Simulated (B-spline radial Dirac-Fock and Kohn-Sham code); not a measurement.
# The Kr-like isoelectronic sequence (36 electrons), Z = 91 to 110

The computed values come from a radial B-spline solver: ΔSCF Dirac-Fock with Breit, self-energy and vacuum polarisation, finite nucleus, configuration average. Binding energies in eV, tabulated ground configurations ([Ar] 3d10 4s2 4p6 throughout). Correlation energy is missing from these numbers.

| ion | 2p1/2 | 2p3/2 | 3p3/2 | 3d5/2 | outermost level | NIST ionisation energy |
| --- | --- | --- | --- | --- | --- | --- |
| Pa⁵⁵⁺ | 23403.8 | 19814.0 | 7108.4 | 6395.5 | 3487.5 (4p3/2) | 3488 ± 5 |
| U⁵⁶⁺ | 24132.8 | 20343.4 | 7325.1 | 6594.6 | 3601.9 (4p3/2) | 3602 ± 5 |
| Np⁵⁷⁺ | ? | ? | ? | ? | ? | ? |
| Pu⁵⁸⁺ | 25643.1 | 21423.9 | 7768.9 | 7001.7 | 3836.4 (4p3/2) | 3836 ± 6 |
| Am⁵⁹⁺ | 26425.3 | 21975.3 | 7995.9 | 7209.7 | 3956.5 (4p3/2) | 3956 ± 7 |
| Cm⁶⁰⁺ | 27226.3 | 22533.9 | 8226.4 | 7420.8 | 4078.6 (4p3/2) | 4078 ± 10 |
| Bk⁶¹⁺ | 28046.6 | 23100.0 | 8460.3 | 7634.8 | 4202.5 (4p3/2) | 4202 ± 12 |
| Cf⁶²⁺ | 28886.9 | 23673.5 | 8697.7 | 7851.9 | 4328.4 (4p3/2) | 4329 ± 15 |
| Es⁶³⁺ | 29747.9 | 24254.3 | 8938.6 | 8071.9 | 4456.3 (4p3/2) | 4456 ± 19 |
| Fm⁶⁴⁺ | 30630.1 | 24842.6 | 9183.0 | 8295.0 | 4586.1 (4p3/2) | 4586 ± 24 |
| Md⁶⁵⁺ | 31534.4 | 25438.4 | 9430.8 | 8521.0 | 4717.8 (4p3/2) | 4720 ± 30 |
| No⁶⁶⁺ | 32461.6 | 26041.6 | 9682.2 | 8750.0 | 4851.5 (4p3/2) | 4850 ± 40 |
| Lr⁶⁷⁺ | 33412.4 | 26652.2 | 9937.2 | 8982.0 | 4987.2 (4p3/2) | 4990 ± 40 |
| Rf⁶⁸⁺ | 34387.9 | 27270.3 | 10195.6 | 9217.0 | 5124.8 (4p3/2) | 5130 ± 50 |
| Db⁶⁹⁺ | 35388.9 | 27895.9 | 10457.6 | 9455.0 | 5264.4 (4p3/2) | 5260 ± 50 |
| Sg⁷⁰⁺ | 36416.5 | 28529.0 | 10723.2 | 9696.0 | 5406.0 (4p3/2) | 5410 ± 60 |
| Bh⁷¹⁺ | 37471.8 | 29169.6 | 10992.3 | 9939.9 | 5549.6 (4p3/2) | 5550 ± 60 |
| Hs⁷²⁺ | 38556.0 | 29817.7 | 11265.0 | 10186.8 | 5695.1 (4p3/2) | 5700 ± 70 |
| Mt⁷³⁺ | 39670.0 | 30473.4 | 11541.4 | 10436.8 | 5842.7 (4p3/2) | 5840 ± 90 |
| Ds⁷⁴⁺ | 40815.5 | 31136.5 | 11821.3 | 10689.7 | 5992.3 (4p3/2) | 5990 ± 90 |

Q: Fill in the row of Np⁵⁷⁺.

A: 2p1/2 24879.2, 2p3/2 20879.9, 3p3/2 7545.3, 3d5/2 6796.6, outermost 3718.2 (4p3/2), NIST 3718 ± 6 eV.

NIST's values are for the lowest levels; a dash marks a value that is missing or belongs to another shell. Their kind here: theoretical.
